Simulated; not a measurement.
Problem. The mean radii <r> (bohr) of the occupied orbitals of an atom or ion are listed with their occupations. Method: Dirac Kohn-Sham, PBE, spin-unpolarised, spherical densities, point nucleus; computed with a radial shooting solver on a logarithmic mesh with Libxc functionals.

orbital  occ.      <r>
1s1/2       2  0.01063
2s1/2       2  0.04373
2p1/2       2  0.03451
2p3/2       4  0.04706
3s1/2       2   0.1153
3p1/2       2   0.1074
3p3/2       4   0.1297
3d3/2       4   0.1109
3d5/2       6   0.1171
4s1/2       2   0.2477
4p1/2       2   0.2442
4p3/2       4   0.2855
4d3/2       4   0.2775
4d5/2       6   0.2887
4f5/2       6   0.2685
4f7/2       8   0.2738
5s1/2       2   0.4910
5p1/2       2   0.5013
5p3/2       4   0.5784
5d3/2       4   0.6099
5d5/2       6   0.6318
6s1/2       2   0.9350
5f5/2       5   0.7058
6p1/2       2   0.9787
6p3/2       4    1.110

Name the element and its charge. Open shells, if any, fill j = l - 1/2 first.

Solution. Z = 107, bohrium, charge +16: Bh16+ in [Rn] 5f5. The 1s radius gives Z: for a bare nucleus <r> = (2 gamma + 1)/(2Z) with gamma = sqrt(1 - (Z/c)^2), 0.01051 bohr for Z = 107, and screening makes it slightly larger (0.01063 here). The occupations add up to 91, and the charge is Z minus that.

Run time: the run behind this needed 0.22 s on one thread (processor not recorded).
